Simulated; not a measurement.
A set of 12 reactions (group exchange), with CCSD(T)/CBS values in kJ/mol:

```json
{"reaction": "`[NH2][Ti]([OH])([F])[Cl]` + CH₄ → `[CH3][Ti]([NH2])([OH])[F]` + HCl", "ΔE": "181.7"}
{"reaction": "`OB(O)Cl` + CH₃NH₂ → `NCB(O)Cl` + H₂O", "ΔE": "123.5"}
{"reaction": "`[CH3][Al]([CH3])[CH2]F` + `C/N=C/Cl` → `[CH3][AlH][CH2]F` + `C/N=C(/C)Cl`", "ΔE": "9.5"}
{"reaction": "`CO[Si](C)(O)Cl` + `C/C=C(\\O)Br` → `CO[Si](C)(O)Br` + `C/C=C(\\O)Cl`", "ΔE": "6.0"}
{"reaction": "`[CH3][GeH]([F])[SeH]` + `CC(O)F` → `CC(O)(F)[SeH]` + `[CH3][GeH2][F]`", "ΔE": "112.7"}
{"reaction": "`F[BH][SnH2][SiH3]` + `C=NCF` → `F[CH2][SnH2][SiH3]` + `C=NBF`", "ΔE": "-88.3"}
{"reaction": "`[BH2][SnH2][CH3]` + `CC` → `[CH3][SnH2][CH3]` + `BC`", "ΔE": "-48.7"}
{"reaction": "`CBOC` + `FCS` → `CBC(F)S` + CH₃OH", "ΔE": "137.7"}
{"reaction": "`CBOC` + CH₃NH₂ → `COBCN` + CH₄", "ΔE": "3.5"}
{"reaction": "`[OH][Zr]([OH])([F])[F]` + CH₄ → `[CH3][Zr]([OH])([F])[F]` + H₂O", "ΔE": "174.6"}
{"reaction": "`[SiH3][C]1=[CH][GeH2]1` + CH₄ → `C[C]1=[CH][GeH2]1` + SiH₄", "ΔE": "52.4"}
{"reaction": "`[CH3][In]([NH2])[CH2]F` + `C=O` → `[CH3][In]([NH2])[CH]=O` + `CF`", "ΔE": "-11.0"}
```

Program: an electronic-structure code. Geometries: PBE0-D4/def2-TZVP. ΔE: electronic, gas phase. CCSD(T)/CBS adds triple-zeta CCSD(T) − MP2 to the extrapolated MP2 energy (def2 sets, frozen cores). This one scheme is used for every species. Double bonds are as drawn, so ΔE can hold a change between cis and trans. Functionals use def2-TZVPP. Elements past krypton have def2 core potentials. For Br, Ge, In, Se, Sn, Ti, Zr outer-core shells are correlated without core-valence functions, which leaves a few kJ/mol of doubt a bond. Scalar relativity is left out up to krypton. One conformer a species, not always the lowest. Close contacts that the SMILES don't draw, and that count in the energies: S···B 2.17 Å in `CBC(F)S`.

**Question.** Give the mean, mean absolute and largest difference (level minus CCSD(T)/CBS, kJ/mol) for: PBE-D4, PBE0-D4, PBE, r2SCAN, MP2/def2-TZVPP, SCS-MP2/def2-TZVPP, CCSD/def2-TZVPP, CCSD(T)/def2-TZVPP, HF/def2-QZVPP, MP2/def2-QZVPP, SCS-MP2/def2-QZVPP, HF/CBS(def2), MP2/CBS(def2), CCSD/CBS(def2). (Best estimate.)

**Answer.** The program gave:
| level | mean | mean absolute | largest |
| --- | --- | --- | --- |
| PBE-D4 | -2.4 | 4.4 | -15.0 |
| PBE0-D4 | -0.6 | 3.0 | -9.7 |
| PBE | -1.2 | 4.2 | -10.6 |
| r2SCAN | 1.0 | 4.8 | 17.5 |
| MP2/def2-TZVPP | 1.5 | 3.0 | 10.4 |
| SCS-MP2/def2-TZVPP | 2.5 | 3.2 | 9.2 |
| CCSD/def2-TZVPP | 2.3 | 3.4 | 7.2 |
| CCSD(T)/def2-TZVPP | 1.4 | 2.3 | 4.3 |
| HF/def2-QZVPP | 9.5 | 11.3 | 38.8 |
| MP2/def2-QZVPP | 0.7 | 2.8 | 8.6 |
| SCS-MP2/def2-QZVPP | 1.8 | 2.7 | 7.2 |
| HF/CBS(def2) | 9.5 | 11.3 | 38.9 |
| MP2/CBS(def2) | 0.1 | 2.9 | 7.3 |
| CCSD/CBS(def2) | 0.9 | 2.0 | 6.0 |

The largest T1 diagnostic in the set is 0.024, for `[NH2][Ti]([OH])([F])[Cl]` (customary mark 0.02).

CCSD(T)/CBS is a level of theory with its own doubt, and the functionals carry their triple-zeta basis error, so these figures describe this set and don't rank the functionals.

Wall times of runs on species here (2 to 13 atoms): PBE-D4/def2-TZVPP single point (42 runs), 0.25 to 12 s each on 2 to 4 threads, plus one NVIDIA H100 GPU for 3 of the runs; PBE0-D4/def2-TZVPP single point (42 runs), 0.2 to 12 s each on 2 to 4 threads, plus one NVIDIA H100 GPU for 3 of the runs; CCSD(T)/def2-QZVPP single point (9 runs), 0.95 s to 4.8 min each on 2 threads, plus one NVIDIA H100 GPU for one of the runs; PBE0-D4/def2-TZVP relaxation (42 runs), 0.65 s to 3.4 min each on 2 to 4 threads, plus one NVIDIA H100 GPU for 4 of the runs; CCSD(T)/def2-TZVPP single point (42 runs), 0.25 s to 14 min each on 2 to 4 threads, plus one NVIDIA H100 GPU for 4 of the runs; PBE0-D4/def2-TZVP vibrational analysis (31 runs), 0.8 s to 4 min each on 2 to 4 threads, plus one NVIDIA H100 GPU for 2 of the runs. They ran on various AMD EPYC, Arm Neoverse and Intel Xeon processors (where recorded). Some hosts and some GPUs were shared, and the program was a development build.
